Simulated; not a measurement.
The numbers below are computed, except where a source is named.
Species: At6+. Configuration: [Xe] 4f14 5d10 6s1. Level of theory: Dirac Kohn-Sham, LB94 model potential, spin-unpolarised, spherical densities, finite nucleus; Fermi nuclear charge, rms radius 5.5391 fm (a radial shooting solver on a logarithmic mesh with Libxc functionals).

Spin-orbit splittings of the eigenvalues, e(l+1/2) - e(l-1/2), with zeta = 2 splitting/(2l+1) and mean radii in bohr:

| shell | occ. | splitting (eV) | zeta (eV) | <r> j=l-1/2 | <r> j=l+1/2 |
|---|---|---|---|---|---|
| 2p | 6 | 2619 | 1746 | 0.05183 | 0.06114 |
| 3p | 6 | 589.8 | 393.2 | 0.1556 | 0.1725 |
| 3d | 10 | 124.2 | 49.70 | 0.1494 | 0.1545 |
| 4p | 6 | 146.3 | 97.54 | 0.3632 | 0.3984 |
| 4d | 10 | 27.38 | 10.95 | 0.3998 | 0.4108 |
| 4f | 14 | 6.592 | 1.883 | 0.4129 | 0.4187 |
| 5p | 6 | 30.84 | 20.56 | 0.8282 | 0.9147 |
| 5d | 10 | 4.142 | 1.657 | 1.076 | 1.108 |

Cost: the calculation behind this took 0.26 s of wall time on one thread (processor not recorded).
